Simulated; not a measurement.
Results of a calculation; reference values are marked as such.
Species: Ca4+. Configuration: [Ne] 3s2 3p3.5 4s0.5 (fractional occupations, a model configuration).

Code: a radial shooting solver on a logarithmic mesh with Libxc functionals. Model: non-relativistic Kohn-Sham, BLYP, spin-polarised, spherical densities, point nucleus; open shells are filled with parallel spins first.

Energy parts (eV):
| part | energy |
|---|---|
| total | -18281.539 |
| kinetic | 18266.665 |
| electron-nucleus | -42335.536 |
| Hartree | 6721.468 |
| exchange-correlation | -934.135 |

Orbitals (lengths in bohr, moments of r in powers of bohr; <r^-3> diverges for s and p1/2; r(max) is where P^2 peaks; r(90%) holds 90 % of the orbital's charge):
orbital,occ.,eigenvalue (eV),r(90%),r(max),<r^-3>,<r^4>
1s up,1,-3995.934,0.138,0.05081,-,0.0001656
1s down,1,-3995.011,0.138,0.05080,-,0.0001655
2s up,1,-473.8707,0.570,0.3017,-,0.04461
2s down,1,-473.0888,0.569,0.3019,-,0.04431
2p up,3,-398.4055,0.540,0.2467,184.6,0.03657
2p down,3,-397.2936,0.540,0.2470,184.3,0.03632
3s up,1,-102.2968,1.61,0.9665,-,2.832
3s down,1,-98.0030,1.63,0.9679,-,2.969
3p up,3,-82.5282,1.72,0.9937,24.22,3.689
3p down,0.5,-78.4313,1.75,0.9974,23.80,3.959
4s up,0.5,-36.6098,3.62,2.392,-,73.99
4s down,0,-35.4546,3.66,2.417,-,77.51

The highest occupied level is 4s up at -36.610 eV. Virial ratio -V/T = 2.00081. The density falls to 0.001 e/bohr^3 at r = 3.33 bohr. The spin density at the nucleus is 3.298 e/bohr^3 (1s -0.614, 2s 0.219, 3s 0.337, 4s 3.357), a Fermi contact field of 173 T.

Time and hardware: the run behind this took 0.12 s of wall time on one thread (processor not recorded).
